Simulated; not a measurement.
The numbers below are computed, except where a source is named.
Species: Ca II. Configuration: [Ar] 4s1.

Code: a radial shooting solver on a logarithmic mesh with Libxc functionals. Model: Dirac Kohn-Sham, PW91, spin-unpolarised, spherical densities, finite nucleus; Fermi nuclear charge, rms radius 3.4776 fm.

Energy parts (hartree):
total: -680.32007
kinetic: 685.66045
electron-nucleus: -1611.59520
Hartree: 281.68419
exchange-correlation: -36.06952

Orbitals (lengths in bohr, moments of r in powers of bohr):
1s1/2: occ. 2; eigenvalue (hartree) -145.4221; <r^2> 0.007943; <1/r> 19.74; <r> 0.07684
2s1/2: occ. 2; eigenvalue (hartree) -15.48820; <r^2> 0.1572; <1/r> 4.055; <r> 0.3642
2p1/2: occ. 2; eigenvalue (hartree) -12.65755; <r^2> 0.1317; <1/r> 3.980; <r> 0.3260
2p3/2: occ. 4; eigenvalue (hartree) -12.52189; <r^2> 0.1336; <1/r> 3.939; <r> 0.3286
3s1/2: occ. 2; eigenvalue (hartree) -1.98586; <r^2> 1.538; <1/r> 1.213; <r> 1.154
3p1/2: occ. 2; eigenvalue (hartree) -1.29397; <r^2> 1.874; <1/r> 1.087; <r> 1.261
3p3/2: occ. 4; eigenvalue (hartree) -1.27973; <r^2> 1.897; <1/r> 1.078; <r> 1.269
3d3/2: occ. 0; eigenvalue (hartree) -0.30925; <r^2> 5.052; <1/r> 0.6990; <r> 1.961
3d5/2: occ. 0; eigenvalue (hartree) -0.30848; <r^2> 5.074; <1/r> 0.6974; <r> 1.965
4s1/2: occ. 1; eigenvalue (hartree) -0.33021; <r^2> 14.74; <1/r> 0.3613; <r> 3.603
4p1/2: occ. 0; eigenvalue (hartree) -0.21975; <r^2> 22.34; <1/r> 0.2908; <r> 4.431
4p3/2: occ. 0; eigenvalue (hartree) -0.21863; <r^2> 22.52; <1/r> 0.2894; <r> 4.450

The highest occupied level is 4s1/2 at -8.986 eV. The density falls to 0.001 e/bohr^3 at r = 4.30 bohr.

Run time: the run behind this took 0.08 s of wall time on one thread (processor not recorded).
